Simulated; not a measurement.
Reactions of CH7B2FSi, SMILES `BB(C)[SiH2]F`.

Gas-phase electronic energies from the program, PBE0-D4/def2-TZVP geometries. CCSD(T)/CBS adds triple-zeta CCSD(T) − MP2 to the extrapolated MP2 energy (def2 sets, frozen cores). This one scheme is used for every species. Functionals use def2-TZVPP. Elements past krypton have def2 core potentials. For Ge, I, Sb, Se, Sn outer-core shells are correlated without core-valence functions, which leaves a few kJ/mol of doubt a bond. Scalar relativity is left out up to krypton. Each species was taken in one conformer, which may not be the lowest. Close contacts that the SMILES don't draw, and that count in the energies: I···B 2.66 Å in `BB(C)I`.

```csv
reaction,HF/CBS(def2) (kJ/mol),CCSD/CBS(def2) (kJ/mol),MP2/CBS(def2) (kJ/mol),B2PLYP (kJ/mol),CCSD(T)/CBS(def2) (kJ/mol)
`BB(C)[SiH2]F` + `[Cl][SbH2]` → `F[SiH2][SbH2]` + `BB(C)Cl`,-70,-75,-85,-74,-76
`BB(C)[SiH2]F` + `NBF` → `CNBF` + `BB[SiH2]F`,60,72,79,72,74
`BB(C)[SiH2]F` + `ClC1CO1` → `F[SiH2]C1CO1` + `BB(C)Cl`,-167,-158,-165,-154,-156
`BB(C)[SiH2]F` + `[SiH3]N[SiH3]` → `F[SiH2]N([SiH3])[SiH3]` + `BBC`,-103,-92,-98,-87,-91
`BB(C)[SiH2]F` + `O[SiH2]S` → `O[SiH2]S[SiH2]F` + `BBC`,-89,-80,-90,-77,-80
`BB(C)[SiH2]F` + `[CH3][GeH]([NH2])[F]` → `CB(F)[SiH2]F` + `[BH2][GeH]([CH3])[NH2]`,-33,-34,-32,-30,-34
`BB(C)[SiH2]F` + `[SiH3]S` → `F[SiH2]S[SiH3]` + `BBC`,-90,-82,-91,-79,-81
`BB(C)[SiH2]F` + `[SeH][SnH3]` → `BB[SiH2]F` + `[CH3][SnH2][SeH]`,6,4,1,9,4
`BB(C)[SiH2]F` + `[NH2][GeH2][CH2]Cl` → `BB(C)CCl` + `[NH2][GeH2][SiH2]F`,-39,-32,-31,-32,-31
`BB(C)[SiH2]F` + `F[SiH2]I` → `BB(C)I` + `F[SiH2][SiH2]F`,23,8,2,6,3
```

Largest T1 diagnostic: 0.014, for `BB[SiH2]F`.

Wall-clock times of runs on species here (4 to 13 atoms): PBE0-D4/def2-TZVPP single point (27 runs), 0.45 to 7.5 s each; PBE0-D4/def2-TZVP vibrational analysis (21 runs), 11 s to 8.5 min each. They ran on 2 to 4 threads of various AMD EPYC, Arm Neoverse and Intel Xeon processors (where recorded). Some hosts were shared, and the program was a development build.
